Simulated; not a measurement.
Results of a calculation; reference values are marked as such.
Correlation energies from several functionals, in hartree. Species: Ba+ [Xe] 6s1; Tl3+ [Xe] 4f14 5d10. Level of theory: non-relativistic Kohn-Sham, exchange-only B88, spin-polarised, spherical densities, point nucleus (a radial shooting solver on a logarithmic mesh with Libxc functionals). Every spin shell is full or empty, so the densities are truly spherical. Functionals are evaluated on that one density, not self-consistently.

functional      Ba+     Tl3+
PW92        -5.3187  -8.3059
VWN5        -5.3413  -8.3399
Wigner      -2.9133  -4.2506
PBE         -2.9847  -4.8921
LYP         -2.8069  -4.3061
P86         -3.3900  -5.4867
PW91        -3.2243  -5.2487
AM05        -4.9627  -7.8338
OP (B88)    -2.7259  -4.2385
TPSS        -2.9847  -4.8898
revTPSS     -3.0195  -4.9274
SCAN        -2.9864  -4.9028
B95         -3.6642  -6.0827
Tao-Mo      -2.8870  -4.7847

Timing: of two timed runs behind this, the shorter needed 0.17 s of wall time and the longer 0.19 s, on one thread (processor not recorded).
